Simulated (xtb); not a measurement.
C4H10N, charge -1, singlet, from a rough starting geometry (a state made from the parent by changing its charge); GFN2-xTB run with xtb.

xtb was given this input:
```
$ xtb mol.xyz --gfn 2 --chrg -1 --opt vtight --json

# file mol.xyz
15

C      0.23669007     1.20013582    -0.79778090
C      0.14820745     0.10057777     0.34541484
C      0.63594673    -1.26572207    -0.43220649
C     -1.37548217    -0.15028572     0.67714424
N      0.75250897     0.33847822     1.55100518
H     -0.36916127     0.99115805    -1.65816135
H     -0.10151615     2.15330383    -0.27737649
H      1.26034591     1.38299289    -1.04145637
H      0.62612262    -2.06181158     0.25039662
H     -0.04070782    -1.48124460    -1.29124678
H      1.71446809    -1.06657183    -0.74612049
H     -1.49853138    -0.94502674     1.34629174
H     -1.78821816     0.75015393     1.10396866
H     -1.98205776    -0.32496638    -0.29433280
H      1.76746915     0.46392313     1.36564126
```

Output, abridged:

```
   ID    Z sym.   atoms
    1    6 C      1-4
    2    7 N      5
    3    1 H      6-15

           -------------------------------------------------
          |                Calculation Setup                |
           -------------------------------------------------

           -------------------------------------------------
          |                 G F N 2 - x T B                 |
           -------------------------------------------------

          ...................................................
          :                      SETUP                      :
          :.................................................:
          :  # basis functions                  30          :
          :  # atomic orbitals                  30          :
          :  # shells                           20          :
          :  # electrons                        32          :
          :  max. iterations                   250          :
          :  Hamiltonian                  GFN2-xTB          :
          :  restarted?                      false          :
          :  GBSA solvation                  false          :
          :  PC potential                    false          :
          :  electronic temp.          300.0000000     K    :
          :  accuracy                    1.0000000          :
          :  -> integral cutoff          0.2500000E+02      :
          :  -> integral neglect         0.1000000E-07      :
          :  -> SCF convergence          0.1000000E-05 Eh   :
          :  -> wf. convergence          0.1000000E-03 e    :
          :  Broyden damping             0.4000000          :
          :  net charge                         -1          :
          :  unpaired electrons                  0          :
          ...................................................

 iter      E             dE          RMSdq      gap      omega  full diag
   1    -16.8180979 -0.168181E+02  0.311E+00    9.03       0.0  T
   2    -16.8914985 -0.734006E-01  0.143E+00    7.23       1.0  T
   3    -16.8924142 -0.915742E-03  0.807E-01    7.23       1.0  T
   4    -16.8924419 -0.276531E-04  0.156E-01    7.18       1.0  T
   5    -16.8926723 -0.230431E-03  0.666E-02    7.16       1.0  T
   6    -16.8926761 -0.379710E-05  0.191E-02    7.17       1.4  T
   7    -16.8926770 -0.860730E-06  0.395E-03    7.17       6.5  T
   8    -16.8926770 -0.121253E-07  0.121E-03    7.17      21.3  T
   9    -16.8926770 -0.205611E-08  0.203E-04    7.17     127.4  T
  10    -16.8926770 -0.102911E-09  0.575E-05    7.17     449.0  T

   *** convergence criteria satisfied after 10 iterations ***

         :::::::::::::::::::::::::::::::::::::::::::::::::::::
         ::                     SUMMARY                     ::
         :::::::::::::::::::::::::::::::::::::::::::::::::::::
         :: total energy             -16.681127198255 Eh    ::
         :: gradient norm              0.112296567312 Eh/a0 ::
         :: HOMO-LUMO gap              7.171089937335 eV    ::
         ::.................................................::
         :: SCC energy               -16.892661454538 Eh    ::
         :: -> isotropic ES            0.164632989314 Eh    ::
         :: -> anisotropic ES          0.018458337659 Eh    ::
         :: -> anisotropic XC          0.013933786147 Eh    ::
         :: -> dispersion             -0.009821506547 Eh    ::
         :: repulsion energy           0.211534256283 Eh    ::
         :: add. restraining           0.000000000000 Eh    ::
         :: total charge              -1.000000000000 e     ::
         :::::::::::::::::::::::::::::::::::::::::::::::::::::

      -----------------------------------------------------------
     |                   =====================                   |
     |                        A N C O P T                        |
     |                   =====================                   |
     |               Approximate Normal Coordinate               |
[...]
 * total energy  :   -16.6925124 Eh     change       -0.1148930E-02 Eh
 * total energy  :   -16.6926254 Eh     change       -0.1129311E-03 Eh
 * total energy  :   -16.6926542 Eh     change       -0.2884289E-04 Eh
 * total energy  :   -16.6926722 Eh     change       -0.1801967E-04 Eh
 * total energy  :   -16.6926781 Eh     change       -0.5829373E-05 Eh
 * total energy  :   -16.6926803 Eh     change       -0.2241744E-05 Eh
 * total energy  :   -16.6926812 Eh     change       -0.9177133E-06 Eh
 * total energy  :   -16.6926815 Eh     change       -0.3091274E-06 Eh
 * total energy  :   -16.6926818 Eh     change       -0.2304136E-06 Eh
 * total energy  :   -16.6926819 Eh     change       -0.1508581E-06 Eh
 * total energy  :   -16.6926820 Eh     change       -0.1002810E-06 Eh
 * total energy  :   -16.6926821 Eh     change       -0.9468862E-07 Eh
   *** GEOMETRY OPTIMIZATION CONVERGED AFTER 14 ITERATIONS ***
         :: total energy             -16.692682107043 Eh    ::
[...]
        24                          0.3900518              10.6138
        25                          0.3945368              10.7359
        26                          0.4233386              11.5196
        27                          0.4234194              11.5218
       ...                                ...                  ...
        30                          0.5839188              15.8892
      -------------------------------------------------------------
                  HL-Gap            0.2878423 Eh            7.8326 eV
             Fermi-level            0.1124964 Eh            3.0612 eV

     #   Z          covCN         q      C6AA      α(0)
     1   6 C        3.743    -0.098    22.451     6.759
     2   6 C        3.810     0.127    18.516     6.125
     3   6 C        3.743    -0.098    22.451     6.759
     4   6 C        3.762    -0.085    22.165     6.711
     5   7 N        1.778    -0.674    40.468     9.421
     6   1 H        0.924    -0.037     3.784     3.042
     7   1 H        0.925    -0.012     3.275     2.830
     8   1 H        0.924    -0.019     3.402     2.884
     9   1 H        0.925    -0.012     3.274     2.830
    10   1 H        0.924    -0.037     3.784     3.042
    11   1 H        0.924    -0.019     3.403     2.885
    12   1 H        0.925     0.005     2.967     2.694
    13   1 H        0.925     0.005     2.965     2.693
    14   1 H        0.924    -0.025     3.539     2.942
    15   1 H        0.859    -0.022     3.486     2.925

 Mol. C6AA /au·bohr⁶  :       1863.923925
 Mol. C8AA /au·bohr⁸  :      37238.458658
 Mol. α(0) /au        :         64.541576

Wiberg/Mayer (AO) data.
largest (>0.10) Wiberg bond orders for each atom

 ---------------------------------------------------------------------------
     #   Z sym  total        # sym  WBO       # sym  WBO       # sym  WBO
 ---------------------------------------------------------------------------
     1   6 C    3.970 --     7 H    0.991     8 H    0.990     6 H    0.986
                             2 C    0.895
     2   6 C    3.963 --     5 N    1.195     4 C    0.975     3 C    0.895
                             1 C    0.895
     3   6 C    3.970 --     9 H    0.991    11 H    0.990    10 H    0.986
                             2 C    0.895
     4   6 C    3.990 --    13 H    0.989    12 H    0.989    14 H    0.987
                             2 C    0.975
     5   7 N    2.365 --     2 C    1.195    15 H    0.973
     6   1 H    0.999 --     1 C    0.986
     7   1 H    1.000 --     1 C    0.991
     8   1 H    1.000 --     1 C    0.990
     9   1 H    1.000 --     3 C    0.991
    10   1 H    0.999 --     3 C    0.986
    11   1 H    1.000 --     3 C    0.990
    12   1 H    1.000 --     4 C    0.989
    13   1 H    1.000 --     4 C    0.989
    14   1 H    0.999 --     4 C    0.987
    15   1 H    1.000 --     5 N    0.973
 ---------------------------------------------------------------------------

Topologies differ in total number of bonds
Writing topology from bond orders to xtbtopo.mol

molecular dipole:
                 x           y           z       tot (Debye)
 q only:       -1.000      -0.378      -1.520
   full:       -0.903      -0.449      -2.166       6.073
molecular quadrupole (traceless):
                xx          xy          yy          xz          yz          zz
 q only:        1.648      -0.771       2.606      -4.023      -1.652      -4.254
  q+dip:        3.499      -0.721       3.671      -4.533      -2.290      -7.170
   full:        3.836      -0.620       3.446      -4.498      -2.266      -7.282

optimized geometry written to: xtbopt.xyz

           -------------------------------------------------
          | TOTAL ENERGY              -16.692682107043 Eh   |
          | GRADIENT NORM               0.000056581784 Eh/α |
          | HOMO-LUMO GAP               7.832588127645 eV   |
           -------------------------------------------------

normal termination of xtb
```
